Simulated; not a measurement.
Species: Cn95+. Configuration: [Ne] 3s2 3p5 (not the ground configuration).

Calculated with a radial shooting solver on a logarithmic mesh with Libxc functionals: scalar-relativistic Kohn-Sham, r2SCAN, spin-polarised, spherical densities, finite nucleus; open shells are filled with parallel spins first (spin-orbit coupling, left out, can overturn this in heavy ions); meta-GGA in the generalised Kohn-Sham scheme; Fermi nuclear charge, rms radius 6.07 fm (estimated from 0.836 A^(1/3) + 0.57 fm).

Energy parts (eV):
part                       energy
total                  -918209.90
kinetic                1315129.73
electron-nucleus      -2290595.06
Hartree                  65736.82
exchange-correlation     -8481.40

Orbitals (lengths in bohr, moments of r in powers of bohr):
| orbital | occ. | eigenvalue (eV) | <r> | <1/r> |
|---|---|---|---|---|
| 1s up | 1 | -202212.7 | 0.009805 | 187.1 |
| 1s down | 1 | -202202.9 | 0.009805 | 187.1 |
| 2s up | 1 | -48789.26 | 0.04091 | 44.52 |
| 2s down | 1 | -48785.14 | 0.04091 | 44.51 |
| 2p up | 3 | -39027.24 | 0.04112 | 31.64 |
| 2p down | 3 | -39020.27 | 0.04112 | 31.64 |
| 3s up | 1 | -19058.05 | 0.1027 | 16.70 |
| 3s down | 1 | -19036.24 | 0.1027 | 16.69 |
| 3p up | 3 | -16305.15 | 0.1096 | 13.20 |
| 3p down | 2 | -16283.46 | 0.1096 | 13.20 |
| 3d up | 0 | -14889.60 | 0.09943 | 11.88 |
| 3d down | 0 | -14871.88 | 0.09940 | 11.89 |
| 4s up | 0 | -9847.557 | 0.1965 | 8.442 |
| 4s down | 0 | -9837.007 | 0.1967 | 8.431 |
| 4p up | 0 | -8759.579 | 0.2107 | 7.065 |
| 4p down | 0 | -8751.201 | 0.2109 | 7.055 |

The highest occupied level is 3p down at -16283.5 eV. Spin moment in Bohr magnetons: 1. The electron density at the nucleus is 4.02e+07 e/bohr^3 (large components only). Summed over all electrons, <r^2> = 0.1108 bohr^2, which gives a Langevin (diamagnetic) susceptibility term of -0.0877 x 10^-6 cm^3/mol. The density falls to 0.001 e/bohr^3 at r = 0.37 bohr.

Timing: the calculation behind this needed 0.16 s of wall time on one thread (processor not recorded).
